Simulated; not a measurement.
Reactions of CH₂OSSe (`O=C(S)[SeH]`).

Gas-phase electronic energies from the program, PBE0-D4/def2-TZVP geometries. CCSD(T)/CBS is the MP2 limit (def2-TZVPP, def2-QZVPP) plus CCSD(T) − MP2 in def2-TZVPP, frozen cores. This one scheme is used for every species. Functionals use def2-TZVPP. B3LYP here is the variant with VWN-RPA as its local correlation; programs differ in this. Elements past krypton have def2 core potentials. For In, Se, Te outer-core shells are correlated without core-valence functions, which leaves a few kJ/mol of doubt a bond. Scalar relativity is left out up to krypton. One conformer a species, not always the lowest.

```tsv
reaction	B3LYP-D4 (kJ/mol)	r2SCAN-D4 (kJ/mol)	B2PLYP (kJ/mol)	PBE-D4 (kJ/mol)
`O=C(S)[SeH]` + H₂O → `O=C(O)[SeH]` + H₂S	-30	-32	-33	-25
`O=C(S)[SeH]` + NH₃ → `NC(=O)S` + H₂Se	-32	-33	-33	-27
`O=C(S)[SeH]` + `[CH3][In]([F])[TeH]` → `[CH3][In]([F])[SeH]` + `O=C(S)[TeH]`	5	5	6	5
`O=C(S)[SeH]` + H₂ → `O=C[SeH]` + H₂S	-33	-27	-39	-24
`O=C(S)[SeH]` + `[NH2][In]([F])[F]` → `[F][In]([F])[SeH]` + `NC(=O)S`	-138	-140	-135	-132
```

(1) Give the CCSD(T)/CBS values in the same order. (An estimate is asked.)

Largest T1 diagnostic: 0.016, for `[NH2][In]([F])[F]`.

## Answers

(1) The program gave: -25, -29, 5, -36, -131 kJ/mol.

Wall times of runs on species here (2 to 8 atoms): PBE-D4/def2-TZVPP single point (14 runs), 0.1 to 3.1 s each; PBE0-D4/def2-TZVP vibrational analysis (14 runs), 0.15 s to 1.9 min each. They ran on 2 to 4 threads of various AMD EPYC, Arm Neoverse and Intel Xeon processors (where recorded). Some hosts were shared, so the times are rough. The program was a development build.
